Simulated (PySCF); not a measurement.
Geometry:
```json
{"atom": "C1", "x (Å)": "2.759", "y (Å)": "-0.094", "z (Å)": "-0.294"}
{"atom": "C2", "x (Å)": "1.303", "y (Å)": "-0.323", "z (Å)": "-0.661"}
{"atom": "C3", "x (Å)": "0.378", "y (Å)": "-0.310", "z (Å)": "0.553"}
{"atom": "N4", "x (Å)": "-1.028", "y (Å)": "-0.553", "z (Å)": "0.250"}
{"atom": "Si5", "x (Å)": "-1.618", "y (Å)": "-2.188", "z (Å)": "0.319"}
{"atom": "Ge6", "x (Å)": "-2.001", "y (Å)": "0.856", "z (Å)": "-0.439"}
{"atom": "H7", "x (Å)": "3.407", "y (Å)": "-0.107", "z (Å)": "-1.183"}
{"atom": "H8", "x (Å)": "3.126", "y (Å)": "-0.872", "z (Å)": "0.395"}
{"atom": "H9", "x (Å)": "2.899", "y (Å)": "0.879", "z (Å)": "0.205"}
{"atom": "H10", "x (Å)": "0.968", "y (Å)": "0.449", "z (Å)": "-1.375"}
{"atom": "H11", "x (Å)": "1.186", "y (Å)": "-1.287", "z (Å)": "-1.185"}
{"atom": "H12", "x (Å)": "0.482", "y (Å)": "0.660", "z (Å)": "1.076"}
{"atom": "H13", "x (Å)": "0.727", "y (Å)": "-1.069", "z (Å)": "1.278"}
{"atom": "H14", "x (Å)": "-3.100", "y (Å)": "-2.154", "z (Å)": "0.143"}
{"atom": "H15", "x (Å)": "-1.043", "y (Å)": "-3.088", "z (Å)": "-0.736"}
{"atom": "H16", "x (Å)": "-1.265", "y (Å)": "-2.798", "z (Å)": "1.641"}
{"atom": "H17", "x (Å)": "-3.492", "y (Å)": "0.525", "z (Å)": "-0.275"}
{"atom": "H18", "x (Å)": "-1.694", "y (Å)": "1.117", "z (Å)": "-1.931"}
{"atom": "H19", "x (Å)": "-1.602", "y (Å)": "2.106", "z (Å)": "0.372"}
```

Geometry: PBE0-D3(BJ)/def2-SVP; GIAO absolute shieldings from PySCF 2.14, gas phase, non-relativistic, averaged over equivalent atoms.

At PBE0/pcSseg-1 (198 basis functions, 32 s wall time on 1 thread of an Arm Neoverse V1, shared host):
| atoms | σ (ppm) |
| --- | --- |
| C3 | 127.4 |
| C2 | 157.3 |
| C1 | 171.9 |
| N4 | 251.9 |
| Si5 | 396.8 |
| Ge6 | 1444.0 |
| H17/H18/H19 | 26.49 |
| H14/H15/H16 | 26.56 |
| H12/H13 | 28.57 |
| H10/H11 | 29.84 |
| H7/H8/H9 | 30.38 |

Estimate the result of repeating the calculation with B3LYP/pcSseg-1.

## Answers


| atoms | σ at B3LYP/pcSseg-1 | change |
| --- | --- | --- |
| C3 | 120.6 | -6.8 |
| C2 | 150.7 | -6.6 |
| C1 | 166.1 | -5.8 |
| N4 | 242.6 | -9.3 |
| Si5 | 387.6 | -9.2 |
| Ge6 | 1416.8 | -27.2 |
| H17/H18/H19 | 26.64 | +0.15 |
| H14/H15/H16 | 26.77 | +0.21 |
| H12/H13 | 28.65 | +0.08 |
| H10/H11 | 29.92 | +0.08 |
| H7/H8/H9 | 30.47 | +0.09 |

The largest change is at Ge6 (germanium bonded to N, 3 H). Cost: 198 basis functions, 28 s wall time on 1 thread of an Arm Neoverse V1, shared host. The order of the carbon signals is the same at both levels.

Relativistic effects, spin–orbit coupling among them, are left out; they matter for Ge and for the light atoms bonded to it.
